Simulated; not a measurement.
Start from `C[SiH2]C(F)S` and change one atom or group to get `C=CC(F)S`.

PBE0-D4/def2-TZVP geometries, multiplicity 1. Each molecule was computed in one conformer, which needn't be the lowest.

```
                                      property  `C[SiH2]C(F)S`
         HOMO–LUMO gap (B3LYP/def2-TZVPP) / eV            7.18
          HOMO–LUMO gap (PBE0/def2-TZVPP) / eV            7.68
       HOMO–LUMO gap (ωB97M-V/def2-TZVPP) / eV           11.57
            LUMO energy (PBE0/def2-TZVPP) / eV            0.25
         LUMO energy (ωB97M-V/def2-TZVPP) / eV            1.92
size of the dipole moment (PBE/def2-TZVPP) / D            1.65
```

(1) What does the change do to each property? (An estimate is asked.)

## Answers

(1) Computed: 
| property | `C=CC(F)S` | shift |
| --- | --- | --- |
| HOMO–LUMO gap (B3LYP/def2-TZVPP) / eV | 6.59 | -0.59 |
| HOMO–LUMO gap (PBE0/def2-TZVPP) / eV | 7.07 | -0.61 |
| HOMO–LUMO gap (ωB97M-V/def2-TZVPP) / eV | 11.40 | -0.17 |
| LUMO energy (PBE0/def2-TZVPP) / eV | -0.34 | -0.59 |
| LUMO energy (ωB97M-V/def2-TZVPP) / eV | 1.78 | -0.14 |
| size of the dipole moment (PBE/def2-TZVPP) / D | 1.56 | -0.09 |

Dipoles are sizes alone; their direction can turn.

B3LYP here is the variant with VWN-RPA as its local correlation; programs differ in this.

Positive LUMOs are unbound, so they and the gaps depend on the basis.

Wall-clock times of runs on species here (10 to 12 atoms): PBE0-D4/def2-TZVPP single point (2 runs), 2.1 to 2.5 s each; wB97M-V/def2-TZVPP single point (2 runs), 4.5 to 7 s each; PBE0-D4/def2-TZVP relaxation (2 runs), 15 to 20 s each; PBE0-D4/def2-TZVP vibrational analysis, 3.7 min. They ran on 4 threads of Intel Xeon Platinum 8488C or Intel Xeon Platinum 8559C (where recorded). Some hosts were shared, and the program was a development build.
